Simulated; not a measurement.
Two members of one family (1-ethyl-3-methylimidazolium salts), computed with an electronic-structure code in the gas phase. The two geometries come from different levels. Binding counts from free atoms in the multiplicity of their measured ground term, without zero-point energy. A dash marks a value that wasn't run or was left out as unsound. The structures are stationary points that may keep the symmetry of their start. Remarks come from the PBE and PBE0 runs and from stability tests at other levels; not every state was tested. HOMO above LUMO (over both spins in singlets and doublets, within one spin in higher multiplets; at PBE or PBE0), or a gap under 0.15 eV within one spin, warns that the state may not be the lowest or that an electron is smeared out.

First: 1-ethyl-3-methylimidazolium bromide (singlet, charge 0, r2SCAN-D4/def2-SVP geometry).

```
atom    x (Å)    y (Å)    z (Å)
  C1   0.4728  -2.5990  -0.7169
  C2  -0.7774  -1.8862  -0.2240
  N3  -0.4773  -0.5708   0.3412
  C4   0.3077  -0.3315   1.4593
  C5   0.4932   1.0166   1.5380
  N6  -0.1818   1.5899   0.4728
  C7  -0.0456   2.9557   0.0030
  C8  -0.6736   0.5984  -0.3044
  H9   0.1909  -3.5557  -1.1827
 H10   1.1633  -2.8142   0.1134
 H11   0.9883  -1.9658  -1.4570
 H12  -1.4772  -1.7136  -1.0551
 H13  -1.3124  -2.4701   0.5449
 H14   0.6481  -1.1353   2.1059
 H15   1.0328   1.6202   2.2625
 H16   0.4515   3.5514   0.7772
 H17  -1.0344   3.3871  -0.2076
 H18   0.5574   2.9259  -0.9238
 H19  -1.3599   0.7397  -1.1315
Br20   1.0335   0.6571  -2.4151
```

| level | HOMO (eV) | LUMO (eV) | gap (eV) | vertical IE (eV) | binding per atom (eV) |
| --- | --- | --- | --- | --- | --- |
| PBE-D4/def2-SVP | -4.12 | -1.10 | 3.02 | – | 4.38 |
| PBE-D4/def2-TZVP | -4.49 | -1.35 | 3.15 | 7.34 | 4.33 |
| r2SCAN-D4/def2-TZVP | -4.71 | -1.18 | 3.53 | – | 4.20 |
| B3LYP-D4/6-31G | -5.00 | -0.43 | 4.58 | – | 4.10 |
| PBE0-D4/def2-TZVP | -5.51 | -0.48 | 5.04 | 7.41 | 4.23 |

Second: 1-ethyl-3-methylimidazolium tetrafluoroborate (singlet, charge 0, PBE-D4/def2-SVP geometry).

| atom | x (Å) | y (Å) | z (Å) |
| --- | --- | --- | --- |
| C1 | -1.5663 | -1.5943 | -2.1698 |
| C2 | -0.2404 | -1.3091 | -1.4740 |
| N3 | -0.1656 | 0.0581 | -0.9369 |
| C4 | 0.1589 | 1.2168 | -1.6206 |
| C5 | 0.2368 | 2.2240 | -0.6878 |
| N6 | -0.0363 | 1.6522 | 0.5462 |
| C7 | 0.0231 | 2.2998 | 1.8541 |
| C8 | -0.2767 | 0.3423 | 0.3707 |
| H9 | -1.5674 | -2.6346 | -2.5506 |
| H10 | -1.7430 | -0.9168 | -3.0295 |
| H11 | -2.4158 | -1.4933 | -1.4648 |
| H12 | -0.0660 | -1.9751 | -0.6051 |
| H13 | 0.6213 | -1.4308 | -2.1598 |
| H14 | 0.3244 | 1.2307 | -2.7022 |
| H15 | 0.4793 | 3.2848 | -0.7969 |
| H16 | 0.3046 | 1.5245 | 2.5929 |
| H17 | -0.9532 | 2.7567 | 2.1097 |
| H18 | 0.8028 | 3.0824 | 1.8321 |
| H19 | -0.4595 | -0.4098 | 1.1559 |
| F20 | 2.1223 | -2.5192 | 2.6294 |
| B21 | 1.3462 | -1.6019 | 1.9652 |
| F22 | 1.0265 | -0.4758 | 2.7908 |
| F23 | 1.9661 | -1.1241 | 0.7815 |
| F24 | 0.0779 | -2.1876 | 1.5693 |

**Question.** What does the change do? Estimate second minus first.

**Answer.** 
| level | Δ HOMO (eV) | Δ LUMO (eV) | Δ gap (eV) | Δ vertical IE (eV) | Δ binding per atom (eV) |
| --- | --- | --- | --- | --- | --- |
| PBE-D4/def2-SVP | -2.32 | -0.76 | 1.56 | – | 0.32 |
| PBE-D4/def2-TZVP | -2.40 | -0.65 | 1.74 | 2.19 | 0.28 |
| r2SCAN-D4/def2-TZVP | -2.58 | -0.64 | 1.93 | – | 0.29 |
| B3LYP-D4/6-31G | -2.92 | -0.54 | 2.38 | – | 0.24 |
| PBE0-D4/def2-TZVP | -2.76 | -0.53 | 2.23 | 2.69 | 0.27 |

Remarks: gap within one spin near zero at PBE or PBE0 (+1 doublet).

Wall times: B3LYP-D4/6-31G single point (2 runs, 20 to 24 atoms), 2.6 to 4.4 s each; PBE-D4/def2-SVP single point (2 runs, 20 to 24 atoms), 2.8 to 4.6 s each; PBE-D4/def2-TZVP single point (6 runs, 20 to 24 atoms), 7.5 to 67 s each; r2SCAN-D4/def2-TZVP single point (2 runs, 20 to 24 atoms), 12 to 24 s each; r2SCAN-D4/def2-SVP relaxation (20 atoms), 31 s; PBE0-D4/def2-TZVP single point (6 runs, 20 to 24 atoms), 18 s to 2.1 min each; PBE-D4/def2-SVP relaxation (24 atoms), 75 s. They ran on 4 threads of Arm Neoverse V1 or Arm Neoverse V2. Launch command: `dft run in.yaml --threads 4 --pin off --events-out ev --progress --plain --max-ram 6963MiB`. Each time covers all that its run computed. The hosts were shared, so the times are rough. The program was a development build.
